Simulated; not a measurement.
A set of 12 reactions (group exchange), with CCSD(T)/CBS values in kJ/mol:

| reaction | ΔE |
| --- | --- |
| `BC(=O)O` + `[CH3][Al]([NH2])[OH]` → `[BH2][Al]([CH3])[NH2]` + `O=C(O)O` | 177.8 |
| `C=[CH][AlH][SiH2]Cl` + `O[SiH3]` → `O[SiH2][SiH2]Cl` + `C=[CH][AlH2]` | 11.5 |
| `[AlH2][CH2][CH2][GeH3]` + `CS[SiH3]` → `CS[SiH2][GeH3]` + `C[CH2][AlH2]` | -35.1 |
| `N=C(O)[CH2][SnH3]` + `[Br][SnH3]` → `[SnH3][SnH3]` + `N=C(O)CBr` | 85.9 |
| `[SH][Al]([Cl])[Br]` + CH₄ → `[CH3][Al]([SH])[Br]` + HCl | 157.2 |
| `COBC=O` + `C=NBC` → `CBBOC` + `C=NC=O` | 133.3 |
| `C[O][Sn]([F])([CH2][Si](C)(C)C)[O]C` + `CC(C)C` → `C[O][Sn]([F])([O]C)[C](C)(C)C` + `C[Si](C)(C)C` | 26.4 |
| `C=NC[TeH]` + `F[SiH3]` → `F[SiH2][TeH]` + `C=NC` | -90.5 |
| `[SiH3]C1CCC1` + `C[O][GeH]([OH])[OH]` → `[OH][GeH]([OH])[O][SiH3]` + `CC1CCC1` | -172.2 |
| `NBCCN` + `OO` → `NBO` + `NCCO` | -380.5 |
| `FC(F)=[CH][AlH2]` + `[SiH3][SiH2]Cl` → `[AlH2][SiH2][SiH2]Cl` + `C=C(F)F` | -7.0 |
| `[OH][Ga]1[CH2][S]1` + `O[SiH3]` → `O[SiH2][Ga]1[CH2][S]1` + H₂O | -2.1 |

Isolated molecules relaxed with PBE0-D4/def2-TZVP; ΔE leaves out vibrations. CCSD(T)/CBS is the MP2 limit (def2-TZVPP, def2-QZVPP) plus CCSD(T) − MP2 in def2-TZVPP, frozen cores. This one scheme is used for every species. Functionals use def2-TZVPP. def2 core potentials past Kr. For Br, Ga, Ge, Sn, Te outer-core shells are correlated without core-valence functions, which leaves a few kJ/mol of doubt a bond. Scalar relativity is left out up to krypton. One conformer a species, not always the lowest. Close contacts that the SMILES don't draw, and that count in the energies: Cl···Al 2.53 Å in `[AlH2][SiH2][SiH2]Cl`.

(1) Give the mean, mean absolute and largest difference (level minus CCSD(T)/CBS, kJ/mol) for: PBE-D4, PBE0-D4, ωB97X-V, ωB97M-V, B2PLYP, PBE, r2SCAN, HF/def2-TZVPP, MP2/def2-TZVPP, CCSD(T)/def2-TZVPP, MP2/def2-QZVPP, SCS-MP2/def2-QZVPP, HF/CBS(def2), MP2/CBS(def2). (Best estimate.)

The largest T1 diagnostic in the set is 0.019, for `BC(=O)O` (customary mark 0.02).

CCSD(T)/CBS is a level of theory with its own doubt, and the functionals carry their triple-zeta basis error, so these figures describe this set and don't rank the functionals.

Answers

(1) The program gave:
```
             level  mean  mean absolute  largest
            PBE-D4  -2.6           10.4     26.8
           PBE0-D4  -4.2            8.1    -19.9
           ωB97X-V  -0.3            5.6    -14.5
           ωB97M-V   0.0            3.4     -6.7
            B2PLYP   2.1            3.1     11.3
               PBE  -2.4            9.6     23.9
            r2SCAN  -1.0            3.5     -7.1
     HF/def2-TZVPP   1.1           15.6    -33.0
    MP2/def2-TZVPP   1.8            4.7     14.2
CCSD(T)/def2-TZVPP   0.9            3.1     10.4
    MP2/def2-QZVPP   1.3            5.0    -14.2
SCS-MP2/def2-QZVPP   2.9            5.4     15.7
      HF/CBS(def2)   1.2           16.0    -35.6
     MP2/CBS(def2)   0.9            5.0    -15.5
```

Wall times of runs on species here (2 to 28 atoms): PBE-D4/def2-TZVPP single point (47 runs), 0.25 to 7.5 s each on 2 to 11 threads, plus one NVIDIA H100 GPU for 3 of the runs; B97M-V/def2-TZVPP single point (40 runs), 0.55 to 18 s each on 2 to 11 threads, plus one NVIDIA H100 GPU for 3 of the runs; CCSD(T)/def2-QZVPP single point (8 runs), 0.95 to 37 s each on 2 threads, plus one NVIDIA H100 GPU for 3 of the runs; wB97M-V/def2-TZVPP single point (47 runs), 0.55 to 24 s each on 2 to 11 threads, plus one NVIDIA H100 GPU for 3 of the runs; PBE0-D4/def2-TZVP relaxation (47 runs), 0.65 s to 2 min each on 2 to 11 threads, plus one NVIDIA H100 GPU for 4 of the runs; PBE0-D4/def2-TZVP vibrational analysis (37 runs), 0.8 s to 5.5 min each on 2 to 4 threads. They ran on various AMD EPYC, Arm Neoverse and Intel Xeon processors (where recorded). Some hosts and some GPUs were shared, and the program was a development build.
